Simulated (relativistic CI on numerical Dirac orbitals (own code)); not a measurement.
Inner-shell lines of Pd39+

Method of calculation: Dirac-Coulomb-Breit CI, KLI orbitals optimised for each configuration, QED by a radiative potential, valence Slater integrals scaled by 0.85 (own radial code, finite nucleus).

CI space: 1s2.2s2.2p3, 1s.2s2.2p4, 1s.2s2.2p3.3p, 1s2.2s.2p4, 1s.2s.2p5, 1s.2s.2p4.3p. Levels of other configurations are missing.

The table holds the strongest lines. The upper levels have an inner-shell vacancy. Auger decay, open to those above the ionisation limit, is not computed, and radiative decays to configurations outside the model are missing too. Absolute energies can be off by a few tenths of a per cent, and at this charge the scaling can make term splittings too narrow, so close lines can change order. LS names give the leading component, which can be well under half, for lower levels too. Brackets number the levels in order of energy.

```tsv
λ (Å)	Upper	Lower	A (s⁻¹)	gA (s⁻¹)
0.583104	1s.2s.2p5 4P°_5/2 [21]	1s2.2s.2p4 4P_3/2 [9]	1.10e+15	6.60e+15
0.583063	1s.2s.2p5 2P°_3/2 [27]	1s2.2s.2p4 2S_1/2 [13]	1.49e+15	5.94e+15
0.582809	1s.2s2.2p4 4P_5/2 [14]	1s2.2s2.2p3 4S°_3/2 [2]	1.25e+15	7.49e+15
0.582798	1s.2s2.2p4 2D_5/2 [18]	1s2.2s2.2p3 2P°_3/2 [6]	1.62e+15	9.74e+15
0.582412	1s.2s2.2p4 2P_3/2 [15]	1s2.2s2.2p3 2D°_5/2 [3]	1.89e+15	7.55e+15
0.581583	1s.2s.2p5 2P°_3/2 [25]	1s2.2s.2p4 2D_5/2 [10]	1.47e+15	5.88e+15
0.578847	1s.2s.2p5 4P°_3/2 [22]	1s2.2s.2p4 2S_1/2 [7]	1.48e+15	5.94e+15
0.578467	1s.2s.2p5 4P°_5/2 [21]	1s2.2s.2p4 4P_5/2 [5]	2.63e+15	1.58e+16
0.578139	1s.2s.2p5 2P°_1/2 [24]	1s2.2s.2p4 2P_3/2 [8]	4.55e+15	9.10e+15
0.577988	1s.2s2.2p4 2D_3/2 [20]	1s2.2s2.2p3 2P°_1/2 [4]	1.58e+15	6.33e+15
0.577927	1s.2s2.2p4 2D_5/2 [18]	1s2.2s2.2p3 2D°_5/2 [3]	2.51e+15	1.51e+16
0.577847	1s.2s2.2p4 2P_3/2 [15]	1s2.2s2.2p3 2P°_3/2 [1]	4.57e+15	1.83e+16
0.577843	1s.2s2.2p4 4P_3/2 [17]	1s2.2s2.2p3 4S°_3/2 [2]	2.26e+15	9.05e+15
0.577808	1s.2s.2p5 2P°_3/2 [27]	1s2.2s.2p4 2D_5/2 [10]	3.78e+15	1.51e+16
0.577715	1s.2s.2p5 4P°_1/2 [26]	1s2.2s.2p4 4P_3/2 [9]	4.47e+15	8.94e+15
0.577654	1s.2s.2p5 2P°_3/2 [25]	1s2.2s.2p4 2P_3/2 [8]	1.78e+15	7.13e+15
0.577565	1s.2s.2p5 4P°_3/2 [22]	1s2.2s.2p4 4P_5/2 [5]	3.12e+15	1.25e+16
0.577395	1s.2s2.2p4 2S_1/2 [23]	1s2.2s2.2p3 2P°_3/2 [6]	5.27e+15	1.05e+16
0.577346	1s.2s2.2p4 2D_3/2 [20]	1s2.2s2.2p3 2D°_5/2 [3]	3.46e+15	1.38e+16
0.577279	1s.2s2.2p4 2P_1/2 [19]	1s2.2s2.2p3 4S°_3/2 [2]	3.78e+15	7.55e+15
```

Time and hardware: the calculation behind this took 0.39 s (wall time) on one thread (processor not recorded).
